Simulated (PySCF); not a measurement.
Molecule: `O=c1occ(C(F)=C(F)F)o1`, C$_{5}$HF$_{3}$O$_{3}$.

Cartesian coordinates in Å; atom numbers follow the order of the lines, from 1:
```xyz
12

O     3.042   -1.353   -0.344
C     2.153   -0.589   -0.199
O     2.277    0.752   -0.006
C     1.029    1.269    0.116
C     0.137    0.264    0.001
C    -1.303    0.276    0.055
F    -1.846    1.489    0.251
C    -2.112   -0.785   -0.070
F    -3.427   -0.726   -0.013
F    -1.695   -2.016   -0.264
O     0.828   -0.901   -0.197
H     0.917    2.321    0.275
```

Frames of a GFN2-xTB Langevin trajectory at 600 K; GIAO PBE0/pcSseg-1 shieldings in PySCF 2.14.0 with density-fitted response routines, gas phase, non-relativistic; equivalent atoms averaged within each frame.

δ = σ(ref) − σ, references computed at the same level: ¹⁷O (σ = 336.08 ppm) vs H2O; ¹³C (σ = 186.93 ppm) vs TMS; ¹⁹F (σ = 170.95 ppm) vs CFCl3. The references are static minima.

Question: How do the shifts (ppm) fluctuate along the trajectory?

Answer: 
```tsv
time (fs)	O1	O3	O11	C8	C2	C5	C4	C6	F9	F10
optimised geometry	303.5	231.0	218.7	166.6	156.2	140.7	133.0	129.5	-94.0	-107.8
250	300.0	230.5	215.2	174.5	152.2	143.8	138.5	130.6	-86.6	-108.4
425	307.8	241.4	268.5	165.2	158.6	143.6	137.6	124.2	-102.9	-102.2
625	287.8	244.5	251.5	164.3	154.0	166.9	150.7	132.7	-82.1	-91.0
800	317.1	283.9	181.7	159.2	157.6	136.3	136.4	125.6	-111.0	-122.8
1000	290.5	264.5	210.5	171.0	153.9	141.6	134.8	135.6	-79.5	-90.3
mean of frames	300.7	253.0	225.5	166.8	155.3	146.5	139.6	129.7	-92.4	-102.9
standard deviation	12.2	21.2	34.6	6.0	2.7	11.8	6.4	4.8	13.8	13.5
```

5 frames give an uncertainty of the mean of about the standard deviation over 2.2 at best, since frames this close in time may not be independent; classical motion lacks zero-point vibration, and the reference would need the same averaging.

Time and hardware: 6 timed runs behind this (PBE0/pcSseg-1 NMR shielding; inputs of 12 atoms) took 28 to 34 s of wall time each (median 32 s), on one thread of Arm Neoverse V1 (where recorded). Some hosts were shared with other jobs.
